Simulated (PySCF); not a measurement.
**`CC[Se@+](C)CCF`, [C5H12FSe]+, charge +1**

Geometry (Å), atoms numbered from 1 in this order:
```xyz
19

C    -1.676   -1.543    0.136
C    -0.741   -1.007    1.196
Se   -0.257    0.917    1.004
C    -0.996    1.408   -0.720
C     1.678    0.825    0.601
C     1.983    0.325   -0.799
F     1.202   -0.775   -1.054
H    -2.605   -0.980    0.084
H    -1.204   -1.573   -0.842
H    -1.928   -2.567    0.404
H     0.201   -1.556    1.205
H    -1.199   -1.062    2.186
H    -2.072    1.513   -0.596
H    -0.576    2.373   -0.999
H    -0.777    0.651   -1.469
H     2.089    0.156    1.362
H     2.086    1.825    0.751
H     1.755    1.064   -1.573
H     3.028    0.014   -0.884
```

Total charge +1.

Theory: PySCF, GIAO B97-2/pcSseg-1 magnetisability, rotational g tensor and spin-rotation constants, non-relativistic, gas phase. Geometry: GFN2-xTB.

The calculation is non-relativistic, which matters for the atoms heavier than Zn. For an ion the centre-of-mass motion in the field is neglected.

Question: Give the nuclear spin-rotation constants along the inertial axes (H = +C I·J) beside the isotropic shieldings.

Answer: Rotational constants 1.9698, 1.5967, 1.2186 GHz. A star marks the isotopologue with that one atom substituted, in its own axes.
```csv
atom,isotope,Caa (kHz),Cbb (kHz),Ccc (kHz),mean (kHz),σ (ppm)
F7,19F,0.594,0.648,0.391,0.544,409.6
H8,1H,-0.123,-0.175,-0.091,-0.130,30.5
H9,1H,-0.087,-0.161,-0.107,-0.119,29.8
H10,1H,-0.210,-0.058,-0.110,-0.126,29.7
H11,1H,-0.082,-0.163,-0.094,-0.113,28.4
H12,1H,-0.044,-0.179,-0.093,-0.105,27.9
H13,1H,-0.027,-0.207,-0.116,-0.117,29.1
H14,1H,-0.183,-0.089,-0.112,-0.128,29.2
H15,1H,-0.179,-0.041,-0.135,-0.119,28.6
H16,1H,-0.233,-0.196,0.020,-0.136,28.2
H17,1H,-0.206,0.005,-0.155,-0.119,28.4
H18,1H,-0.204,-0.189,0.044,-0.116,26.7
H19,1H,0.034,-0.189,-0.091,-0.082,26.1
C1,13C*,0.255,0.206,0.152,0.204,174.9
C2,13C*,0.414,0.269,0.208,0.297,137.8
Se3,77Se*,3.671,3.038,2.154,2.954,1420.8
C4,13C*,0.279,0.225,0.154,0.219,168.5
C5,13C*,0.315,0.309,0.237,0.287,137.8
C6,13C*,0.488,0.274,0.331,0.364,105.7
```
For the geometry as given, no vibrational averaging.

Question: How do the rotational constants and the g tensor change when H8, H9, H10, H11, H12, H13, H14, H15, H16, H17, H18, H19 are replaced by deuterium?

Answer: Constants 1.6686, 1.3275, 1.0603 GHz; g 0.0051, 0.0118, 0.0058, against 0.0062, 0.0140, 0.0066 before.

The PySCF run behind this (19 atoms in its input) needed 79 s of wall time on one thread of Arm Neoverse N1, with a peak memory of 1 GiB. The host was shared with other jobs.
